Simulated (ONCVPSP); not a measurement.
**What one change does to a pseudopotential (uranium (U), ONCV)**

| Quantity | Value |
| --- | --- |
| Element | uranium (U) |
| Generator | ONCVPSP 4.0.1 |
| Type | optimised norm-conserving Vanderbilt (ONCV) |
| Functional | LDA (Perdew-Zunger) |
| Relativity | scalar-relativistic |
| Frozen core | [Xe] 4f14 5d10 |
| Valence charge | 14 |
| Reference configuration | 5f3 6s2 6p6 6d1 7s2 |
| Partial waves | 6s+7s: rc 2.80 bohr, ncon 5, nbas 10, qcut 3.9 1/bohr, 3 projectors, debl 3.7 Ha; 6p: rc 1.85 bohr, ncon 4, nbas 8, qcut 4.2 1/bohr, 1 projector; 6d: rc 4.00 bohr, ncon 4, nbas 9, qcut 4.5 1/bohr, 3 projectors, debl 0.3 Ha; 5f: rc 1.20 bohr, ncon 3, nbas 7, qcut 8 1/bohr, 3 projectors, debl 0.8 Ha |
| Local potential | polynomial inside 0.85 bohr (lpopt 4, dvloc0 1 Ha) |
| Core correction | none |

Change: s: qcut 4.7; p: qcut 5.1; d: qcut 5.4; f: qcut 9.6.

Cutoffs: the cutoffs (Ha) at which the residual kinetic energy of the hardest occupied pseudo-wave falls to 1 and 0.1 mHa per electron; they do not see the model core or the augmentation charge, which bear on the density cutoff. Errors are all-electron minus pseudo energies relative to the spin-unpolarised reference configuration.

Q: How do hardness, ghosts and transferability respond?

A: The potential gets softer (150 Ha and 264 Ha → 49 Ha and 152 Ha); both files keep a bound ghost (d, p, s); the lowest positive-energy flag moves from s at 182.4 eV to f at 26.2 eV; the number of tests with a reliable result goes from 3 to 2.

```csv
quantity,base,changed
"cutoff, loose",150 Ha,49 Ha
"cutoff, tight",264 Ha,152 Ha
loose cutoff by channel,"s 5.3 Ha, p 35 Ha, d 4.8 Ha, f 150 Ha","s 7.3 Ha, p 13 Ha, d 4.6 Ha, f 49 Ha"
bound ghosts,"s, p, d","s, p, d"
GHOST(+) flags under 300 eV,"s at 182.4 eV, f at 223.0 eV",f at 26.2 eV
tests with a reliable result,3 of 4,2 of 4
"error for 5f3 6s2 6p6 6d1 7s1, meV [ΔE 6.93 eV]",-4.5,-4.2
"error for 5f3 6s2 6p6 6d1 7s0, meV [ΔE 19.28 eV]",-14,-12
s: phases at 2.84 bohr within 0.05 rad from the reference energy up to (Ha; the scan ends near 5),to the end of the scan,to the end of the scan
p: phases at 1.88 bohr within 0.05 rad from the reference energy up to (Ha; the scan ends near 5),1.7,1.8
d: phases at 4.07 bohr within 0.05 rad from the reference energy up to (Ha; the scan ends near 5),4.6,4.7
f: phases at 1.21 bohr within 0.05 rad from the reference energy up to (Ha; the scan ends near 5),to the end of the scan,to the end of the scan
```

 A true bound ghost makes a file unfit for plane-wave use even where its test errors are small: the radial tests pick states by their node count and pass the ghost by.

The phases are scanned on a grid, which can step over a narrow ghost, so a range of agreement may be shorter than given.

Of two timed runs behind this, the shorter took 7.2 s of wall time and the longer 7.4 s, on one thread (processor not recorded).
